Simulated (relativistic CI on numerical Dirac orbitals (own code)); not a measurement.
**Radial parameters of Md LXXXIII**

Calculated at this level of theory: Dirac-Coulomb-Breit CI, orbitals from a KLI potential per configuration, model QED (radiative potential, 1s self-energy scaled to tabulated hydrogen-like ionisation energies), unscaled Slater integrals (own radial code, finite nucleus).

Slater integrals F^k, G^k are unscaled and averaged over j, outside the closed core [Ne]; ζ comes from projecting the Hamiltonian with its Breit term on Σ l·s of the shell.

- 3s²3p⁶3d: ζ(3d) = 1.0522e+06 cm⁻¹; <r>(3d) = 0.1133, <r^2>(3d) = 0.01483 (bohr units).
- 3s²3p⁵3d²: ζ(3p) = 8.7917e+06, F^2(3d,3d) = 903040, F^4(3d,3d) = 584010, F^2(3p,3d) = 781480, G^1(3p,3d) = 823190, G^3(3p,3d) = 550030, ζ(3d) = 1.0471e+06 cm⁻¹; <r>(3p) = 0.1242, <r^2>(3p) = 0.01806, <r>(3d) = 0.1133, <r^2>(3d) = 0.01485 (bohr units).
- 3s3p⁶3d²: F^2(3d,3d) = 902890, F^4(3d,3d) = 583910, G^2(3s,3d) = 680300, ζ(3d) = 1.0509e+06 cm⁻¹; <r>(3s) = 0.1214, <r^2>(3s) = 0.01699, <r>(3d) = 0.1133, <r^2>(3d) = 0.01485 (bohr units).

(1) Give the Racah parameters of the d shell in 3s²3p⁵3d².

Averages of the first 10 configurations, taken without configuration mixing, which lowers the lowest level and can move excited configurations by several eV; other configurations of the list can lie among them:

```tsv
Configuration	Parity	States	Average energy above the lowest level (eV)
3s²3p⁶3d	even	10	197.0
3s²3p⁵3d²	odd	270	1344.7
3s3p⁶3d²	even	90	2804.1
3s²3p⁶4s	even	2	4292.2
3s²3p⁶4p	odd	6	4859.1
3s²3p⁶4d	even	10	5326.9
3s²3p⁵3d4s	odd	120	5425.6
3s²3p⁶4f	odd	14	5558.5
3s²3p⁵3d4p	even	360	5993.0
3p⁶3d³	even	120	5428.6
```

## Answers

(1) B = F²/49 − 5F⁴/441 = 11808 cm⁻¹ and C = 35F⁴/441 = 46350 cm⁻¹.

Cost: the run behind this took 0.43 s on one thread of Intel Xeon 6975P-C (Granite Rapids). The host was shared with other jobs.
